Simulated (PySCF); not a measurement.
Method: core-valence-separated Tamm–Dancoff BHandHLYP/aug-pcX-1 (pcseg-1 on H, def2-SVPD on Al) in PySCF, non-relativistic, gas phase, PBE0-D3(BJ)/def2-SVP geometry. No empirical shift is added; at this level the pattern usually sits a few eV under experiment.

Main lines of an unknown, eV (oscillator strength): C K: 282.4 (0.061), 282.6 (0.061), 286.0 (0.010), 286.1 (0.017), 286.2 (0.015); N K: 400.9 (0.025), 401.6 (0.021), 402.4 (0.014), 403.0 (0.008), 403.2 (0.012). Listed: the first five lines at most of each edge with a tenth or more of its strongest line's intensity; roots within 0.03 eV on the same or equivalent atoms are summed. Only the lowest roots were sought, and the top ones are left out.

Task: Which candidate gives them?
A. `CCC[N](C)[AlH2]`
B. `[NH3+][AlH2-][CH]1CCC1`
C. `C=CC[N@@H+](C)[AlH3-]`

Result: C. 

- `C=CC[N@@H+](C)[AlH3-]`: C K: 282.4 (0.061), 282.6 (0.061), 286.0 (0.010), 286.1 (0.017), 286.2 (0.015); N K: 400.9 (0.025), 401.6 (0.021), 402.4 (0.014), 403.0 (0.008), 403.2 (0.012). First C line listed at 282.4 eV, hole on the terminal =CH2 carbon (1s→π*); first N line listed at 400.9 eV, hole on the nitrogen bonded to Al, 2 C and H.
- `[NH3+][AlH2-][CH]1CCC1`: C K: 284.1 (0.009), 284.8 (0.006), 285.2 (0.017), 285.2 (0.008), 285.2 (0.010); N K: 400.2 (0.010), 401.4 (0.085), 403.3 (0.013). First C line listed at 284.1 eV, hole on the four-membered-ring carbon; first N line listed at 400.2 eV, hole on the nitrogen bonded to Al and 3 H.
- `CCC[N](C)[AlH2]`: C K: 285.1 (0.008), 285.5 (0.012), 285.5 (0.017), 285.6 (0.008), 285.9 (0.004); N K: 398.1 (0.020), 399.8 (0.009), 400.8 (0.005), 401.2 (0.002). First C line listed at 285.1 eV, hole on the methyl carbon; first N line listed at 398.1 eV, hole on the nitrogen bonded to Al and 2 C.

One conformer each; other structures than these candidates weren't tested.

Conformer computed: `[CH2:1]=[CH:2][CH2:3][N@@H+:4]([CH3:5])[AlH3-:6]`: C1–C2–C3–N4 112°, C2–C3–N4–C5 67°.

Timing: 3 timed runs behind this (inputs of 18 atoms) needed 22 to 40 s of wall time each, on one thread (processor not recorded).
